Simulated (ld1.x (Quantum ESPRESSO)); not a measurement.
**Building the TM potential for Cm (PBE, scalar-relativistic).**

ld1.x (Quantum ESPRESSO) 7.5 input, shortened:

```
&input
   title='Cm', zed=96., rel=1, dft='PBE', iswitch=3,
   config='[Rn] 5f7 6d2 7s1 7p0'
 /
 &inputp
   pseudotype=2, tm=.true., lloc=0,
   nlcc=.true., rcore=0.20
 /
4
6P  2  1   6.00   0.00  2.00  2.00  0.0
5D  3  2  10.00   0.00  1.10  1.10  0.0
5F  4  3   7.00   0.00  0.35  0.35  0.0
6S  1  0   2.00   0.00  1.85  1.85  0.0
 &test
   configts(1)='5d10 5f7 6s2 6p6 6d2 7s1 7p0'
 /
```

Occupied shells without a wave of their own: 6d, 7s. They enter only through the test configuration that unscreens the potential, and ld1.x also counts them in the model core charge.

All-electron outer shells of the reference configuration (PBE, scalar-relativistic, ld1.x):

```tsv
shell	level (eV)	outermost node (bohr)	outermost maximum (bohr)
5s	-373.62	0.35	0.58
5p	-246.79	0.38	0.65
5d	-120.32	0.40	0.73
6s	-55.28	0.72	1.23
6p	-25.25	0.82	1.49
5f	-6.07	0.40	0.91
7s	-4.27	1.61	3.27
6d	-1.64	0.98	2.28
7p	-1.06	2.07	5.01
```

(1) Does the generator finish with these settings?

Results:

(1) No. ld1.x (Quantum ESPRESSO) 7.5 stopped with "run_pseudo: Errors in PS-KS equation": the pseudo-atom solver did not find the valence states with the expected number of nodes, which is the usual sign of a ghost state. The 5f radius of 0.35 bohr lies inside the outermost node of the all-electron wave at 0.40 bohr. Before that it printed "Warning: n=4, l=3 expected 0 nodes, found 1".

Run time: a run of the calculation behind this lasted 1.6 s of wall time on one thread (processor not recorded).
